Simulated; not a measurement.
Reactions of `CO[SiH](O)O`.

Program: an electronic-structure code. Geometries: PBE0-D4/def2-TZVP. ΔE: electronic, gas phase. CCSD(T)/CBS is the MP2 limit (def2-TZVPP, def2-QZVPP) plus CCSD(T) − MP2 in def2-TZVPP, frozen cores. This one scheme is used for every species. Elements past krypton have def2 core potentials. For Sn outer-core shells are correlated without core-valence functions, which leaves a few kJ/mol of doubt a bond. One conformer a species, not always the lowest. Close contacts that the SMILES don't draw, and that count in the energies: O···B 1.66 Å in `BC(C)(C)O`.

Order these by ΔE at CCSD(T)/CBS, lowest first. (Best estimate.)
A. `CO[SiH](O)O` + `B[SiH2]O` → `CO[SiH](O)[SiH2]O` + `BO`
B. `CO[SiH](O)O` + BH₃ → `B[SiH](O)OC` + H₂O
C. `CO[SiH](O)O` + dimethylamine → `CN(C)[SiH](O)O` + CH₃OH
D. `CO[SiH](O)O` + `BC(C)(C)O` → `CO[Si](O)(O)O` + `BC(C)C`
E. `CO[SiH](O)O` + `O[SiH](F)C[SiH3]` → `O[SiH](O)C[SiH](O)F` + `CO[SiH3]`
F. `CO[SiH](O)O` + `C[O][Sn][NH2]` → `CO[SiH](N)O` + `C[O][Sn][OH]`
G. `CO[SiH](O)O` + `O[Si@H](Cl)C[Si@@H](O)F` → `CO[Si@@H](O)[Si@@H](O)Cl` + `OC[SiH](O)F`

D (-39.5 kcal/mol), A (-6.8 kcal/mol), E (0.0 kcal/mol), F (+4.4 kcal/mol), C (+11.4 kcal/mol), B (+34.2 kcal/mol), G (+67.7 kcal/mol).

Largest T1 diagnostic: 0.017, for `C[O][Sn][OH]`.

Wall-clock times of runs on species here: PBE0-D4/def2-TZVP vibrational analysis (15 runs), 0.8 s to 5.3 min each. They ran on 2 to 4 threads of various AMD EPYC and Arm Neoverse processors (where recorded). Some shared hosts; development build.
